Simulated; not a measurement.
Geometry optimisation, RKS CAM-B3LYP/STO-3G.

The input (input.yaml):

```yaml
crystal:
  periodic: [false, false, false]
  atoms:
    - { symbol: B, position_ang: [1.1847, -2.3589, 0.07] }
    - { symbol: C, position_ang: [0.5599, -0.9122, 0.4562] }
    - { symbol: C, position_ang: [0.5626, -0.4916, 1.7142] }
    - { symbol: Si, position_ang: [-0.0829, 0.1791, -0.8675] }
    - { symbol: Al, position_ang: [1.0559, 2.1821, -1.0131] }
    - { symbol: Si, position_ang: [-2.2906, 0.635, -0.3851] }
    - { symbol: H, position_ang: [1.1323, -2.672, -1.0628] }
    - { symbol: H, position_ang: [1.6425, -3.009, 0.8707] }
    - { symbol: H, position_ang: [0.10787, 0.49945, 2.02387] }
    - { symbol: H, position_ang: [0.92536, -1.08055, 2.54837] }
    - { symbol: H, position_ang: [-0.1004, -0.5157, -2.1428] }
    - { symbol: H, position_ang: [0.8908, 3.2292, 0.226] }
    - { symbol: H, position_ang: [2.4824, 2.1437, -1.6124] }
    - { symbol: H, position_ang: [-3.0735, -0.6268, -0.2875] }
    - { symbol: H, position_ang: [-2.8578, 1.4599, -1.4325] }
    - { symbol: H, position_ang: [-2.3507, 1.3513, 0.927] }
basis:
  gaussian: { orbitals: STO-3G }
hamiltonian:
  xc: cam_b3lyp
relax:
  f_tol: 0.015
  max_steps: 40
```

Command:

```bash
$ dft run input.yaml --threads 1 --pin off --max-ram 2048MiB --backend cpu --events-out ev --progress --plain --runs-dir out
```

**Question.** Where does it end, and by what steps?

**Answer.** It did not converge within its limit. The force dipped under the threshold on the way, but the program's further checks kept it going. Limits of this set-up: minimal basis. After 39 steps the energy has fallen by 0.940 eV; H12 moved furthest, 1.68 Å.

```tsv
step	energy less start (eV)	largest force component (eV/Å)	accepted
0	0.0000	2.903	yes
2	-0.8029	1.455	yes
4	-0.8835	0.218	yes
6	-0.9038	0.045	yes
8	-0.8996	0.266	no
10	-0.9058	0.017	yes
12	-0.9079	0.105	yes
14	-0.9102	0.080	yes
16	-0.9122	0.150	yes
18	-0.9146	0.117	yes
20	-0.9158	0.271	no
22	-0.9184	0.015	yes
24	-0.9181	0.206	no
26	-0.9218	0.122	yes
28	-0.9233	0.105	yes
30	-0.9265	0.084	yes
32	-0.9256	0.247	no
34	-0.9323	0.084	yes
36	-0.9324	0.217	no
38	-0.9386	0.023	yes
39	-0.9398	0.106	yes
```

```xyz
16
Properties=species:S:1:pos:R:3
B 1.649 -1.919 0.260
C 0.466 -0.970 0.527
C -0.026 -0.969 1.785
Si -0.163 0.190 -0.814
Al 1.309 1.909 -1.200
Si -2.255 0.852 -0.312
H 2.336 -1.796 -0.687
H 1.910 -2.769 1.025
H -0.830 -0.298 2.123
H 0.367 -1.629 2.569
H -0.279 -0.633 -1.995
H 2.273 2.348 -0.140
H 1.278 2.636 -2.512
H -3.150 -0.255 -0.099
H -2.805 1.652 -1.375
H -2.292 1.664 0.876
```

Time of the run: 3.6 min on 1 thread of Arm Neoverse V1, with other jobs on the host, peak memory 0.17 GiB.
